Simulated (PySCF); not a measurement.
# A survey of $^{19}$F NMR shifts

All values are calculated (PySCF): geometry from GFN2-xTB, PBE0/pcSseg-1 with gauge-including orbitals. One computed conformer, one averaged value for each set of equivalent atoms, isolated molecule, relativity neglected.

Shieldings were converted by a linear fit to measured shifts: $^{19}$F (scatter 6.0 ppm rms, 7.0 ppm with the 5 outliers that the fit left out vs CFCl3, solution or neat liquid, with a term for F on sp3 carbon). Occasional misses reach two or three times the rms, and more in compound classes unlike the fitted ones.

Task: Give the $^{19}$F shifts of `C#CCC(=C)CC(F)F`, `C[C@]1(F)C=CC(F)=CC1`, `C=C(C)[C@]1(CF)C=C1F`, `C#C[C@@]1(F)CC[C@H]1CF`.

Result: 
```json
{"compound": "C#CCC(=C)CC(F)F", "environment": "fluorine of a CF2 group (×2)", "δ (ppm)": "-109.9"}
{"compound": "[CH3:1][C@:2]1([F:3])[CH:4]=[CH:5][C:6]([F:7])=[CH:8][CH2:9]1", "environment": "F7: vinylic fluorine", "δ (ppm)": "-117.4"}
{"compound": "[CH3:1][C@:2]1([F:3])[CH:4]=[CH:5][C:6]([F:7])=[CH:8][CH2:9]1", "environment": "F3: fluorine on an sp3 carbon", "δ (ppm)": "-151.2"}
{"compound": "[CH2:1]=[C:2]([CH3:3])[C@:4]1([CH2:5][F:6])[CH:7]=[C:8]1[F:9]", "environment": "F9: vinylic fluorine", "δ (ppm)": "-135.4"}
{"compound": "[CH2:1]=[C:2]([CH3:3])[C@:4]1([CH2:5][F:6])[CH:7]=[C:8]1[F:9]", "environment": "F6: fluorine on an sp3 carbon", "δ (ppm)": "-222.6"}
{"compound": "[CH:1]#[C:2][C@@:3]1([F:4])[CH2:5][CH2:6][C@H:7]1[CH2:8][F:9]", "environment": "F4: fluorine on an sp3 carbon", "δ (ppm)": "-128.1"}
{"compound": "[CH:1]#[C:2][C@@:3]1([F:4])[CH2:5][CH2:6][C@H:7]1[CH2:8][F:9]", "environment": "F9: fluorine on an sp3 carbon", "δ (ppm)": "-228.5"}
```

Run times: 4 timed runs behind this (PBE0/pcSseg-1 NMR shielding; inputs of 17 atoms) took 35 to 70 s of wall time each, on one thread of various Arm Neoverse and Intel Xeon processors. The hosts were shared with other jobs.
